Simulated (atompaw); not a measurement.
# Pseudopotential generation for Mo: PAW (atompaw), LDA (PW92), scalar-relativistic.

atompaw 4.2.0.5 was run on this input:

```
Mo 42
LDA-PW scalarrelativistic loggrid 1500 logderivrange -7 5 301
5 5 4 0 0 0
5 0 0.5
5 1 0
4 2 5.5
0 0 0
c
c
c
v
v
c
c
v
v
c
v
2
2.35 2.35 1.95 1.55
n
n
y
0.1
n
custom rrkj vanderbiltortho sinc
bessel
1.85
2.35
1.55
2.35
2.35
2.35
PWSCFOUT
UPFDX 0.0125d0 UPFXMIN -7.d0 UPFZMESH 42.d0
END
```

Command:

```bash
atompaw < Mo.input > Mo.log
```

Output (summary file):

```
[... start of the log left out ...]
   Valence                  :     -354.57121491836358

 PAW parameters:
       lmax =            2
         rc =    2.3629943488496887
        irc =         1090
   rc_shape =    2.3629943488496887
    rc_vloc =    1.9560468743187096
    rc_core =    1.5510944778033888
   Vloc: truncated form - Vps(r)=A.sin(qr)/r for r<rc
   Projector type: RRKJ pseudization + Vanderbilt ortho.
   Sinc^2 compensation charge shape zeroed at rc

 Number of basis functions     6
 No.   n  nodes  l      Energy         Cp coeff         Occ
  1    4    3    0   -0.4652144E+01 -0.3024362E+00  0.2000000E+01
  2    5    4    0   -0.2936181E+00  0.7281135E+01  0.5000000E+00
  3    4    2    1   -0.2757141E+01 -0.8596380E+00  0.6000000E+01
  4    5    3    1   -0.7324010E-01 -0.4607089E+01  0.0000000E+00
  5    4    1    2   -0.2324784E+00 -0.3756474E+04  0.5500000E+01
  6  999    2    2    0.1000000E+00 -0.3643291E+03  0.0000000E+00

 Eigenvalues of overlap operator (in the basis of projectors):
    1       -3.42850661E-02
    2        2.61578897E-01
    3        3.67727139E-01
    4        3.55702761E+01
    5        4.52278974E+01
    6        2.88556191E+05

The overlap operator has at least one negative eigenvalue!
It might be not positive definite...
Program is stopping.
This probably means that your projectors are too similar
or that your PAW basis is incomplete.
Advice: try to change your input parameters (f.i. : reference energies).
```

The run stopped because the overlap operator built from these waves and projectors is not positive definite.

The run took about 9 s on one core of a shared server CPU.
